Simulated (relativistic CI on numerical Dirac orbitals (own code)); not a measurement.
## Lv44+: computed level list

Calculated at this level of theory: Dirac-Coulomb-Breit CI, orbitals from a KLI potential per configuration, model QED (radiative potential, 1s self-energy scaled to tabulated hydrogen-like ionisation energies up to Z = 110 and extrapolated), unscaled Slater integrals (own radial code, finite nucleus).

Configuration list (outside the closed core [Kr] 4d10 4f14): 5s2.5p6.5d4, 5s2.5p6.5d3.5f, 5s2.5p5.5d5, 5s2.5p6.5d3.5g, 5s2.5p6.5d3.6s, 5s.5p6.5d5, 5s2.5p6.5d2.5f.6s, 5s2.5p6.5d3.6p, 5s.5p6.5d4.5f, 5s2.5p6.5d2.6s.6p, 5s2.5p6.5d2.6s2, 5s2.5p6.5d.5f.6s2, 5s2.5p6.5d.5g.6s2, 5s2.5p6.5d.6s2.6p, 5p6.5d6, 5p5.5d7. Double excitations out of closed p, d and f shells are left out; levels of such configurations are missing from the list, as are those of other unlisted configurations, and high levels can miss mixing partners.

The lowest level is 5s2.5p6.5d4 3P_0, with 62 % of that term; Hund's rules for 5s2.5p6.5d4 give 5D with J = 0, of which the calculation keeps J, while another term leads.

```
No.  Configuration  Term  J  E (cm⁻¹)   %  Landé g  Lifetime (s)
  1    5s2.5p6.5d4    3P  0         0  62                       
  2    5s2.5p6.5d4    5D  1    372002  53    1.496      8.48e-07
  3    5s2.5p6.5d4    3F  4    410768  27    1.054              
  4    5s2.5p6.5d4    5D  2    420244  24    1.174      1.35e-04
  5    5s2.5p6.5d4    3F  3    428788  32    1.094      2.26e-02
  6    5s2.5p6.5d4    5D  2    768690  61    1.348      5.17e-07
  7    5s2.5p6.5d4    5D  0    770267  68               3.98e-07
  8    5s2.5p6.5d4    3H  4    782163  41    1.135      8.44e-07
  9    5s2.5p6.5d4    5D  3    785685  47    1.198      8.46e-07
 10    5s2.5p6.5d4    3H  5    799024  65    1.086      1.76e-06
 11    5s2.5p6.5d4    1I  6    810426  57    1.067      6.72e-04
 12    5s2.5p6.5d4    3D  1    812074  46    1.029      9.58e-07
 13    5s2.5p6.5d4    3F  3    819504  45    1.044      1.38e-06
 14    5s2.5p6.5d4    3G  4    825690  50    1.035      4.34e-06
 15    5s2.5p6.5d4    3F  2    828628  34    1.068      2.78e-06
 16    5s2.5p6.5d4    3F  2    865709  55    0.961      8.59e-07
 17    5s2.5p6.5d4    3F  4    880883  64    1.173      3.07e-06
 18    5s2.5p6.5d4    1D  2    919162  53    1.082      1.42e-05
 19    5s2.5p6.5d4    1S  0    970867  59               3.67e-06
 20    5s2.5p6.5d4    5D  4   1180670  44    1.186      4.37e-07
 21    5s2.5p6.5d4    3F  3   1182712  38    1.239      3.94e-07
 22    5s2.5p6.5d4    3D  1   1196996  42    1.075      3.31e-07
 23    5s2.5p6.5d4    3G  5   1205596  65    1.138      7.76e-07
 24    5s2.5p6.5d4    3H  6   1208824  57    1.090      9.50e-07
 25    5s2.5p6.5d4    3F  2   1226091  45    1.053      5.22e-07
 26    5s2.5p6.5d4    3D  3   1232676  37    1.087      6.82e-07
 27    5s2.5p6.5d4    1S  0   1252119  64               8.75e-07
 28    5s2.5p6.5d4    3P  1   1273266  85    1.382      5.76e-07
 29    5s2.5p6.5d4    3F  3   1275663  62    1.059      7.82e-07
 30    5s2.5p6.5d4    1G  4   1278379  60    1.055      7.88e-07
```

Energies count from the lowest computed level; lifetimes are radiative, by E1, M1, E2, M2, E3 decay to levels of this space only; some are left blank where a channel outside the calculation adds to the decay or the decay crosses a small, uncertain gap.

The mean weight of the leading LS term, summed over parents, in these 30 levels is 51 %, and that of the leading jj configuration (from the same eigenvectors) 99 %, so jj coupling describes them better and the LS labels are nominal.

At this charge energies of transitions that change n are usually good to better than 1 %, and those within a shell (Δn = 0) to a few per cent.

LS names give the leading component of a level, which can be under half, so a name can repeat, a term be missing and a line seem to break the LS rules.

The calculation behind this needed 2.5 s of wall time on one thread of Intel Xeon Platinum 8488C (Sapphire Rapids). The host was shared with other jobs.
